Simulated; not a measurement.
Spin states of BCl, started from a rough parent molecule geometry. Each multiplicity (1, 3) was relaxed separately, from its own r2SCANh/def2-TZVP geometry; that of the singlet:

```xyz
2

B     -0.5224    -0.4789    -0.4874
Cl     0.5224     0.4789     0.4874
```

Charge 0. Energies are electronic, without zero-point terms. Runs at multiplicity 5 are not shown (unconverged, doubtful or too high), so this orders the listed states alone. The multiplicity alone is fixed; the spatial state is the one that the search reached.

Problem. What spin state does frozen-core CCSD(T)/def2-TZVP (restricted for the singlet, unrestricted otherwise) prefer here?

Solution. Singlet < triplet. The singlet lies lowest; the triplet follows 57.9 kcal/mol above it.

```csv
state,ΔE (kcal/mol),<S²> of the reference,point group,bonding,Hessian
singlet,0.0,0.00,C∞v,same bonds,minimum
triplet,57.9,2.01,C∞v,same bonds,minimum
```

- singlet: Distances (Å): B1–Cl2 1.725.
- triplet: Bond lengths (Å): B1–Cl2 1.709.

singlet: The log notes that the restricted HF determinant, a minimum among restricted ones, is lowered by spin polarisation, as is common in HF with low-lying triplets, stretched bonds or diradicals.
